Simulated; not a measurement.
`O[SiH2]N[SiH2][SiH3]` + `Cl[SiH2][CH2][GaH2]` → `O[SiH2][CH2][GaH2]` + `[SiH3][SiH2]N[SiH2]Cl`  (redistribution)

Isolated molecules relaxed with PBE0-D4/def2-TZVP; ΔE leaves out vibrations. CCSD(T)/CBS is the MP2 limit (def2-TZVPP, def2-QZVPP) plus CCSD(T) − MP2 in def2-TZVPP, frozen cores. Functionals use def2-TZVPP. B3LYP here is the variant with VWN-RPA as its local correlation; programs differ in this. For Ga outer-core shells are correlated without core-valence functions, which leaves a few kJ/mol of doubt a bond. Scalar relativity is left out up to krypton. One conformer a species, not always the lowest. Close contacts that the SMILES don't draw, and that count in the energies: Ga···Cl 2.78 Å in `Cl[SiH2][CH2][GaH2]`; Ga···O 2.24 Å in `O[SiH2][CH2][GaH2]`.

(1) Is it downhill or uphill in electronic energy at CCSD(T)/CBS, and by how much? (Best estimate.)

(2) What do these levels give: PBE-D4, PBE0-D4, B2PLYP, r2SCAN, PBE0, B3LYP, MP2/def2-TZVPP, SCS-MP2/def2-TZVPP, CCSD(T)/def2-TZVPP, HF/def2-QZVPP, HF/CBS(def2), CCSD/CBS(def2)? (Estimate.)

Largest T1 diagnostic among the species: 0.012.

## Answers

(1) The program gave: Downhill: ΔE = -5.6 kJ/mol.

(2) Computed: PBE-D4 -2.8, PBE0-D4 -4.9, B2PLYP -6.3, r2SCAN -5.9, PBE0 -4.3, B3LYP -4.9, MP2/def2-TZVPP -7.3, SCS-MP2/def2-TZVPP -7.7, CCSD(T)/def2-TZVPP -7.7, HF/def2-QZVPP -8.4, HF/CBS(def2) -8.3, CCSD/CBS(def2) -6.2 kJ/mol.

Wall-clock times of runs on species here (10 to 14 atoms): PBE-D4/def2-TZVPP single point (4 runs), 2.7 to 5.5 s each on 2 to 4 threads, plus one NVIDIA H100 GPU for one of the runs; PBE0-D4/def2-TZVP vibrational analysis (2 runs), 63 s to 6.3 min each on 2 to 4 threads, plus one NVIDIA H100 GPU for one of the runs. They ran on AMD EPYC 7R13 or Arm Neoverse V2 (where recorded). Some hosts and some GPUs were shared, and the program was a development build.
